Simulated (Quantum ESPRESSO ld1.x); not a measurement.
Results of a calculation; reference values are marked as such.
Species: Fm93+. Configuration: [He] 2s2 2p3. Level of theory: Dirac Kohn-Sham, PBEsol, spin-unpolarised, spherical densities, point nucleus; open shells are shared between the two j in proportion to 2j + 1 (ld1.x of Quantum ESPRESSO 7.5).

Unscreened Slater integrals over Kohn-Sham orbitals (hartree). Large and small components are both included.

| integral | value |
|---|---|
| F0(2p3/2,2p3/2) | 18.524 |
| F2(2p3/2,2p3/2) | 8.8047 |
| F0(2p3/2,2p1/2) | 20.632 |
| G2(2p3/2,2p1/2) | 8.1347 |
| F0(2p3/2,2s1/2) | 18.542 |
| G1(2p3/2,2s1/2) | 10.488 |
| F0(2p3/2,1s1/2) | 25.302 |
| G1(2p3/2,1s1/2) | 3.9014 |
| F0(2p1/2,2p1/2) | 24.031 |
| F0(2p1/2,2s1/2) | 20.813 |
| G1(2p1/2,2s1/2) | 9.8529 |
| F0(2p1/2,1s1/2) | 34.127 |
| G1(2p1/2,1s1/2) | 5.0916 |
| F0(2s1/2,2s1/2) | 18.951 |
| F0(2s1/2,1s1/2) | 28.264 |
| G0(2s1/2,1s1/2) | 4.0792 |
| F0(1s1/2,1s1/2) | 81.087 |

The calculation behind this took 0.54 s on one thread (processor not recorded).
